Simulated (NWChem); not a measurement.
GaH$_{2}$OCl$_{3}$; SMILES of its parts O.[Cl][Ga]([Cl])[Cl]

```xyz
7

Ga    -0.0459     0.0000    -0.0152
Cl     2.1026    -0.0039     0.1802
Cl    -1.0422     1.8667     0.3470
Cl    -1.0490    -1.8629     0.3478
O     -0.1690     0.0000    -2.0916
H      0.2275    -0.7799    -2.5058
H      0.2294     0.7788    -2.5059
```
Atoms are numbered in this order, from 1.

This is a stationary point of PBE0/def2-SVP (NWChem), point group Cs. 

Q: Is it a minimum? If not, what does it relax to?

A: No. It has an imaginary frequency of 162i cm⁻¹. Following that mode (on a finer grid) lowers the energy by 1.3 kcal/mol and ends, with real frequencies alone, at point group Cs:
```xyz
7

Ga    -0.0163     0.0909     0.0326
Cl     2.1388     0.1858     0.1592
Cl    -1.1485     1.8104     0.6097
Cl    -0.9273    -1.8581     0.2344
O     -0.0575     0.0763    -2.0426
H     -0.4364    -0.7717    -2.3234
H      0.8610     0.0930    -2.3552
```
